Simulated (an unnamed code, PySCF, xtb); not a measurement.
Barrier from R1 to the saddle point P1, each structure at its B3LYP-D3(BJ)/def2-TZVP stationary point, reached from a drawn start; harmonic modes at that level show the others as minima.
R1, F2H2 (SMILES F.F) (charge 0, multiplicity 1, Z-matrix in Å and degrees):
```
F
H 1 0.9279
H 1 1.8052 2 113.26
F 3 0.9318 1 165.22 2 0.00
```
P1, F2H2, a first-order saddle point (one imaginary mode, 200i cm⁻¹) (charge 0, multiplicity 1, Z-matrix in Å and degrees):
```
F
H 1 0.9293
F 2 2.2031 1 109.07
H 3 0.9293 2 70.93 1 0.00
```

```json
[
 {"level": "GFN2-xTB", "barrier height (kcal/mol)": "0.35", "minus CCSD(T)/aug-cc-pVQZ": "-0.71"},
 {"level": "HF/aug-cc-pVQZ", "barrier height (kcal/mol)": "1.13", "minus CCSD(T)/aug-cc-pVQZ": "0.06"},
 {"level": "BLYP/def2-TZVPPD", "barrier height (kcal/mol)": "1.23", "minus CCSD(T)/aug-cc-pVQZ": "0.17"},
 {"level": "revPBE-D4/def2-TZVPPD", "barrier height (kcal/mol)": "1.04", "minus CCSD(T)/aug-cc-pVQZ": "-0.02"},
 {"level": "r2SCAN/def2-TZVPPD", "barrier height (kcal/mol)": "0.80", "minus CCSD(T)/aug-cc-pVQZ": "-0.27"},
 {"level": "r2SCAN-D3(BJ)/def2-TZVPPD", "barrier height (kcal/mol)": "0.80", "minus CCSD(T)/aug-cc-pVQZ": "-0.27"},
 {"level": "B97M-V/def2-TZVPPD", "barrier height (kcal/mol)": "0.88", "minus CCSD(T)/aug-cc-pVQZ": "-0.18"},
 {"level": "B3LYP/def2-TZVPPD", "barrier height (kcal/mol)": "1.23", "minus CCSD(T)/aug-cc-pVQZ": "0.17"},
 {"level": "B3LYP-D3(BJ)/def2-TZVPPD", "barrier height (kcal/mol)": "1.18", "minus CCSD(T)/aug-cc-pVQZ": "0.12"},
 {"level": "PBE0-D3(BJ)/def2-TZVPPD", "barrier height (kcal/mol)": "1.15", "minus CCSD(T)/aug-cc-pVQZ": "0.09"},
 {"level": "M06-2X/def2-TZVPPD", "barrier height (kcal/mol)": "0.65", "minus CCSD(T)/aug-cc-pVQZ": "-0.42"},
 {"level": "wB97X-V/def2-TZVPPD", "barrier height (kcal/mol)": "0.99", "minus CCSD(T)/aug-cc-pVQZ": "-0.07"},
 {"level": "wB97M-V/def2-TZVPPD", "barrier height (kcal/mol)": "0.96", "minus CCSD(T)/aug-cc-pVQZ": "-0.11"},
 {"level": "MP2/aug-cc-pVDZ", "barrier height (kcal/mol)": "1.03", "minus CCSD(T)/aug-cc-pVQZ": "-0.04"},
 {"level": "MP2/aug-cc-pVTZ", "barrier height (kcal/mol)": "1.12", "minus CCSD(T)/aug-cc-pVQZ": "0.05"},
 {"level": "MP2/aug-cc-pVQZ", "barrier height (kcal/mol)": "1.15", "minus CCSD(T)/aug-cc-pVQZ": "0.08"},
 {"level": "SCS-MP2/aug-cc-pVQZ", "barrier height (kcal/mol)": "1.11", "minus CCSD(T)/aug-cc-pVQZ": "0.05"},
 {"level": "CCSD/aug-cc-pVTZ", "barrier height (kcal/mol)": "1.04", "minus CCSD(T)/aug-cc-pVQZ": "-0.02"},
 {"level": "CCSD(T)/aug-cc-pVDZ", "barrier height (kcal/mol)": "1.00", "minus CCSD(T)/aug-cc-pVQZ": "-0.06"},
 {"level": "CCSD(T)/aug-cc-pVQZ", "barrier height (kcal/mol)": "1.06", "minus CCSD(T)/aug-cc-pVQZ": "0.00"}
]
```

 The comparison column counts from a level with limits of its own.

P less R. No zero-point or thermal terms. One arrangement of each flexible species, with no search for the lowest. No counterpoise correction. No path was followed down from the saddle.

Frozen-core correlation throughout.

Run with the unnamed code (Gaussian orbitals); PySCF for M06-2X and the D3/D4 terms; xtb for the GFN methods. No computed number here is a measurement.

The unnamed code is a quantum-chemistry and plane-wave program.
